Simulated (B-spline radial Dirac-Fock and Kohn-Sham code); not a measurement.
**Compton profile of No⁸²⁺**

System: the No⁸²⁺ ion, [Ar] 3d2.

Input of the calculation (task.json; shells as n, l, electrons):

```json
{"items": [{
  "Z": 102,
  "q": 82,
  "cfg": [[1, 0, 2], [2, 0, 2], [2, 1, 6], [3, 0, 2], [3, 1, 6], [3, 2, 2]],
  "A": 259,
  "rrms": 5.8989,
  "do": ["scatter"],
  "s": [0.0, 0.05, 0.1, 0.15, 0.2, 0.25, 0.3, 0.35, 0.4, 0.45, 0.5, 0.6, 0.7, 0.8, 0.9, 1.0, 1.1, 1.2, 1.4, 1.6, 1.8, 2.0, 2.5, 3.0, 3.5, 4.0, 5.0, 6.0],
  "pz": [0, 0.1, 0.2, 0.3, 0.4, 0.5, 0.6, 0.8, 1.0, 1.2, 1.4, 1.6, 1.8, 2.0, 2.5, 3.0, 4.0, 5.0, 7.0, 10.0, 15.0, 20.0, 30.0, 40.0, 60.0, 100.0],
  "hv_scatter": [2000, 5000, 8047.8, 10000, 30000, 100000, 200000, 1000000]
}]}
```

Command: `python xray_run.py task.json out`

Method: the impulse approximation on relativistic Hartree-Fock (Dirac-Fock) wave functions, averaged over the configuration. Computed with a B-spline atomic structure program. pz is in atomic units of momentum; subshell profiles are per electron, for a selection of subshells; open shells are spread over both j values by their weights.

| pz | J total | J 1s1/2 | J 3s1/2 | J 3p3/2 | J 3d5/2 |
| --- | --- | --- | --- | --- | --- |
| 0 | 0.4416 | 0.00624 | 0.0464 | 0.0306 | 0.0203 |
| 1 | 0.4405 | 0.00624 | 0.0459 | 0.0306 | 0.0203 |
| 1.2 | 0.4400 | 0.00624 | 0.0457 | 0.0306 | 0.0203 |
| 1.4 | 0.4394 | 0.00624 | 0.0455 | 0.0306 | 0.0203 |
| 1.6 | 0.4387 | 0.00624 | 0.0452 | 0.0306 | 0.0203 |
| 1.8 | 0.4380 | 0.00624 | 0.0449 | 0.0306 | 0.0203 |
| 2 | 0.4371 | 0.00624 | 0.0445 | 0.0306 | 0.0203 |
| 2.5 | 0.4346 | 0.00623 | 0.0434 | 0.0305 | 0.0203 |
| 3 | 0.4316 | 0.00623 | 0.0422 | 0.0305 | 0.0203 |
| 4 | 0.4238 | 0.00622 | 0.0391 | 0.0303 | 0.0203 |
| 5 | 0.4137 | 0.00621 | 0.0355 | 0.0299 | 0.0203 |
| 7 | 0.3873 | 0.00618 | 0.0276 | 0.0284 | 0.0203 |
| 10 | 0.3352 | 0.00612 | 0.0165 | 0.0238 | 0.0198 |
| 15 | 0.2401 | 0.00597 | 0.00610 | 0.0131 | 0.0174 |
| 20 | 0.1668 | 0.00576 | 0.00401 | 0.00533 | 0.0129 |
| 30 | 0.09256 | 0.00524 | 0.00328 | 0.00163 | 0.00492 |
| 40 | 0.05675 | 0.00463 | 0.00137 | 0.00151 | 0.00149 |
| 60 | 0.02289 | 0.00337 | 0.000162 | 0.000603 | 0.000140 |
| 100 | 0.006145 | 0.00158 | 0.000108 | 5.69e-05 | 3.20e-06 |

J(0) = 0.4416. The 3p3/2 subshell gives the largest part, 28 %.

Mean momentum ⟨p⟩ by subshell (a.u.): 1s1/2 138, 2s1/2 49.4, 2p1/2 63.2, 2p3/2 47.2, 3s1/2 25.4, 3p1/2 29.9, 3p3/2 25.2, 3d3/2 30.0, 3d5/2 28.7.
